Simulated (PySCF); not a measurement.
Compound: C₃H₄F₂O₂.
SMILES: `CO[C@@H]1OC1(F)F`

Torsions of this conformer, `[CH3:1][O:2][C@@H:3]1[O:4][C:5]1([F:6])[F:7]`: C1–O2–C3–O4 -79°.

The closed-shell ground state was solved at several levels (PySCF, density fitting, gas phase, non-relativistic). The structure is a single GFN2-xTB conformer in the gas phase; no vibrational or solvent corrections.

```csv
level,basis functions,HOMO (eV),LUMO (eV),gap (eV),dipole (D)
PBE0/pcSseg-1,139,-8.79,1.43,10.22,3.15
B3LYP/pcJ-1,229,-8.52,1.10,9.62,3.14
```

Q: What might B3LYP/def2-SVPD (184 basis functions) give for the same quantities?

A: HOMO -8.68 eV, LUMO 0.24 eV, gap 8.92 eV, dipole 3.25 D.

Q: Over all these levels, which gives the widest orbital gap and which the narrowest?

A: PBE0/pcSseg-1 (global hybrid, 25 % exact exchange) has the widest, 10.22 eV, and B3LYP/def2-SVPD (global hybrid, 20 % exact exchange) the narrowest, 8.92 eV. Functional and basis both differ between the two, so the spread mixes both effects.

Q: How far do the dipole and the HOMO energy spread over the levels?

A: The dipole runs from 3.14 to 3.25 D (mean 3.18 D) and the HOMO from -8.79 to -8.52 eV.

Wall-clock times with 11 atoms in the input: PBE0/pcSseg-1 NMR shielding, 17 s on one thread of Arm Neoverse V1; TDDFT B3LYP/def2-SVPD, 26 s on one thread (processor not recorded); B3LYP/pcJ-1 indirect spin-spin coupling, 38 s on one thread of Arm Neoverse V1. Each time covers all that its run computed. Some hosts were shared with other jobs.
